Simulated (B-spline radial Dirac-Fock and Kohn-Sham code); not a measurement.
**Compton profile of Pu⁶⁴⁺**

System: plutonium as Pu⁶⁴⁺, [Ar] 3d10 4s2.

Method: the impulse approximation on Dirac-Fock densities. Computed with a radial B-spline solver. pz is in atomic units of momentum; subshell profiles are per electron, for a selection of subshells; open shells are spread over both j values by their weights.

```tsv
pz	J total	J 2s1/2	J 2p1/2	J 3d3/2	J 4s1/2
0	0.8808	0.0257	0.0123	0.0228	0.0915
0.5	0.8780	0.0257	0.0123	0.0228	0.0904
0.6	0.8768	0.0257	0.0123	0.0228	0.0899
0.8	0.8738	0.0257	0.0123	0.0228	0.0886
1	0.8700	0.0257	0.0123	0.0228	0.0870
1.2	0.8655	0.0256	0.0123	0.0228	0.0851
1.4	0.8602	0.0256	0.0123	0.0228	0.0830
1.6	0.8542	0.0255	0.0123	0.0228	0.0805
1.8	0.8477	0.0255	0.0123	0.0228	0.0778
2	0.8406	0.0254	0.0123	0.0228	0.0749
2.5	0.8208	0.0253	0.0123	0.0228	0.0671
3	0.7991	0.0251	0.0123	0.0228	0.0586
4	0.7537	0.0246	0.0123	0.0228	0.0422
5	0.7108	0.0240	0.0123	0.0228	0.0287
7	0.6412	0.0225	0.0123	0.0226	0.0150
10	0.5536	0.0195	0.0122	0.0217	0.0128
15	0.3856	0.0140	0.0117	0.0176	0.00614
20	0.2517	0.00900	0.0107	0.0118	0.00175
30	0.1152	0.00289	0.00792	0.00368	0.00122
40	0.05782	0.000962	0.00510	0.00101	0.000380
60	0.01970	0.000613	0.00181	9.18e-05	4.84e-05
100	0.004883	0.000352	0.000261	2.47e-06	3.22e-05
```

J(0) = 0.8808. The 4s1/2 subshell gives the largest part, 21 %.

Mean momentum ⟨p⟩ by subshell (a.u.): 1s1/2 116, 2s1/2 41.4, 2p1/2 53.5, 2p3/2 42.5, 3s1/2 21.0, 3p1/2 24.8, 3p3/2 21.7, 3d3/2 25.9, 3d5/2 24.9, 4s1/2 13.2.
